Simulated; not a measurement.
Input (CAM-B3LYP/def2-TZVPD):

Input:
```yaml
crystal:
  periodic: [false, false, false]
  atoms:
    - {symbol: C, position_ang: [-1.58722249, -0.80952914, -0.38908962]}
    - {symbol: C, position_ang: [-0.48787175, 0.05899575, 0.21979378]}
    - {symbol: C, position_ang: [-0.42384481, 1.43919865, -0.42801241]}
    - {symbol: C, position_ang: [0.86316285, -0.65570489, 0.11768014]}
    - {symbol: O, position_ang: [1.92475347, -0.02209898, 0.68583766]}
    - {symbol: H, position_ang: [-2.56300861, -0.33247512, -0.28641935]}
    - {symbol: H, position_ang: [-1.64188098, -1.78829026, 0.09315440]}
    - {symbol: H, position_ang: [-1.40967196, -0.97163039, -1.45621544]}
    - {symbol: H, position_ang: [-0.69486554, 0.18551367, 1.28812278]}
    - {symbol: H, position_ang: [-0.25903882, 1.35279358, -1.50626041]}
    - {symbol: H, position_ang: [0.39196110, 2.02755006, -0.00737432]}
    - {symbol: H, position_ang: [-1.35544788, 1.98720571, -0.27682986]}
    - {symbol: H, position_ang: [0.80810495, -1.69410506, 0.49404897]}
    - {symbol: H, position_ang: [1.14047726, -0.78753250, -0.95115926]}
basis:
  gaussian:
    orbitals: def2-TZVPD
hamiltonian:
  xc: {name: CAM-B3LYP}
magnetization: {spin_polarized: true, initial_magnetization: 1}
output: {forces: true}
```

Output:

```
Functional definition: CAM-B3LYP
integrals: 0.23 GiB planned
1339 factors; their error is unknown
integrals: 0.28 GiB planned
649 factors; integrals over basis functions are off by at most 2.5e-5 eV
0.42 GiB of the device are held for the grids
1.68 GiB of device memory are held for the factors and their scratch space
mean field: 2.01 GiB planned
mean field evaluation 1: about -6331.4659 eV, gradient 4.2e1 eV
mean field evaluation 2: about -6332.5887 eV, gradient 4.0e1 eV
mean field evaluation 4: about -6339.4317 eV, gradient 2.7e0 eV
mean field evaluation 8: about -6339.4689 eV, gradient 1.1e-1 eV
mean field evaluation 16: about -6339.4288 eV, gradient 1.3e-2 eV
mean field evaluation 32: about -6339.4288 eV, gradient 2.7e-5 eV
mean field -6339.42878276 eV, -232.9697107471 hartree, gradient 8.2e-6 eV, S^2 0.754406; 2 other end points of the search recorded, 0 dependent functions left out
the calculation of the forces begins
reference -6339.42893579 eV, -232.9697163711 hartree; 21, 20 occupied and 248, 249 virtual orbitals, 1339 factors
Total energy: -6339.42893579 eV, -232.9697163711 hartree
Atom 0 at    -1.587222    -0.809529    -0.389090 Å, force     0.092807     0.056480     0.032839 eV/Å
Atom 1 at    -0.487872     0.058996     0.219794 Å, force     0.059569    -0.013088    -0.032532 eV/Å
Atom 2 at    -0.423845     1.439199    -0.428012 Å, force    -0.000148    -0.107459     0.035050 eV/Å
Atom 3 at     0.863163    -0.655705     0.117680 Å, force    -0.090950     0.020084    -0.081211 eV/Å
Atom 4 at     1.924753    -0.022099     0.685838 Å, force    -0.118048    -0.065728    -0.040458 eV/Å
Atom 5 at    -2.563009    -0.332475    -0.286419 Å, force     0.031594    -0.009928    -0.001392 eV/Å
Atom 6 at    -1.641881    -1.788290     0.093154 Å, force     0.002942     0.031309    -0.010901 eV/Å
Atom 7 at    -1.409672    -0.971630    -1.456215 Å, force    -0.005255     0.006604     0.030047 eV/Å
Atom 8 at    -0.694866     0.185514     1.288123 Å, force     0.001488    -0.000029    -0.038121 eV/Å
Atom 9 at    -0.259039     1.352794    -1.506260 Å, force    -0.004703     0.001094     0.030986 eV/Å
Atom 10 at     0.391961     2.027550    -0.007374 Å, force    -0.023282    -0.011945    -0.010392 eV/Å
Atom 11 at    -1.355448     1.987206    -0.276830 Å, force     0.025927    -0.017821    -0.001985 eV/Å
Atom 12 at     0.808105    -1.694105     0.494049 Å, force     0.024180     0.087304     0.009130 eV/Å
Atom 13 at     1.140477    -0.787532    -0.951159 Å, force     0.003877     0.023122     0.078938 eV/Å
Dipole moment:    -0.360519    -0.172867    -0.173952 e Å
```

It need not be the lowest isomer of its formula.
